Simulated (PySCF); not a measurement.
A survey of 29Si NMR shifts

[PySCF 2.14.0 with density-fitted response routines: geometry from GFN2-xTB; NMR shieldings at PBE0/pcSseg-1/GIAO; averaged over atoms made equivalent by symmetry, fast rotation or ring inversion; no solvent model; non-relativistic Hamiltonian; single conformer]

Shieldings were converted by a linear fit to measured shifts: 29Si: δ = 279.94 − 0.822σ (rms 8.9 ppm, 72 shifts, 25.8 ppm with the 6 outliers that the fit left out vs TMS, solution or neat liquid). A few per cent of atoms miss by over 2 rms, more outside the fitted compound classes.

Give the 29Si shifts of `CS[SiH2]OC(C)(C)C`, `N[SiH2][SiH2][SiH2]C(N)=O`, `C[Si@@H]1N[Si@@H](O)N[SiH2]1`, `C/C(=C\Cl)[SiH2]C#N`, `C=C(C#N)C[SiH2]Cl`.

Results:


```json
{"compound": "CS[SiH2]OC(C)(C)C", "environment": "silicon bonded to O, S, 2 H", "δ (ppm)": "-24.2"}
{"compound": "[NH2:1][SiH2:2][SiH2:3][SiH2:4][C:5]([NH2:6])=[O:7]", "environment": "Si2: silicon bonded to N, Si, 2 H", "δ (ppm)": "-51.7"}
{"compound": "[NH2:1][SiH2:2][SiH2:3][SiH2:4][C:5]([NH2:6])=[O:7]", "environment": "Si4: silicon bonded to C, Si, 2 H", "δ (ppm)": "-74.0"}
{"compound": "[NH2:1][SiH2:2][SiH2:3][SiH2:4][C:5]([NH2:6])=[O:7]", "environment": "Si3: silicon bonded to 2 Si, 2 H", "δ (ppm)": "-113.3"}
{"compound": "[CH3:1][Si@@H:2]1[NH:3][Si@@H:4]([OH:5])[NH:6][SiH2:7]1", "environment": "Si2: silicon bonded to C, N, Si, H, in a 5-membered ring", "δ (ppm)": "-32.2"}
{"compound": "[CH3:1][Si@@H:2]1[NH:3][Si@@H:4]([OH:5])[NH:6][SiH2:7]1", "environment": "Si4: silicon bonded to 2 N, O, H, in a 5-membered ring", "δ (ppm)": "-35.4"}
{"compound": "[CH3:1][Si@@H:2]1[NH:3][Si@@H:4]([OH:5])[NH:6][SiH2:7]1", "environment": "Si7: silicon bonded to N, Si, 2 H, in a 5-membered ring", "δ (ppm)": "-53.3"}
{"compound": "C/C(=C\\Cl)[SiH2]C#N", "environment": "silicon bonded to 2 C, 2 H", "δ (ppm)": "-63.6"}
{"compound": "C=C(C#N)C[SiH2]Cl", "environment": "silicon bonded to C, Cl, 2 H", "δ (ppm)": "-22.5"}
```

Time and hardware: 5 timed runs behind this (PBE0/pcSseg-1 NMR shielding; inputs of 13 to 22 atoms) took 18 to 43 s of wall time each (median 23 s), on one thread of Arm Neoverse V2 or Intel Xeon 6975P-C (where recorded). Some hosts were shared with other jobs.
